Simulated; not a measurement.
The gradient vanishes at this geometry of F2H2O2Si (drawn as O[Si](O)(F)F).

```xyz
7

O     -1.6494     0.2659     0.0000
Si     0.0000     0.2580     0.0000
O      1.6494     0.2659     0.0000
F      0.0000     1.8663     0.0000
F      0.0000    -1.4024     0.0000
H     -2.0160    -0.6269     0.0000
H      2.0160    -0.6269     0.0000
```
Charge 0, spin multiplicity 1.

Problem. A frequency calculation with frozen-core MP2/def2-TZVP, restricted as run follows. What does it show?

Solution. First-order saddle, 216i cm⁻¹. Vibrational wavenumbers (cm⁻¹): 216i, 427, 456, 468, 487, 602, 636, 647, 764, 908, 987, 1047, 1079, 3841, 3843. The lowest imaginary mode moves mainly H7, H6, O1, O3, F5. Stepping along it and relaxing lowers the energy by 54.7 kcal/mol: the bonds are kept (that point against this one: F–Si 1.57/1.59 against 1.61/1.66 Å; sorted bond angles differing by up to 70°; F–Si–O–H torsions 35/153° against 0/180°), and the point group is then Cs (first-order saddle, 220i cm⁻¹). Further pushes lead 1.69 kcal/mol lower still, to a minimum (same bonds; C1).
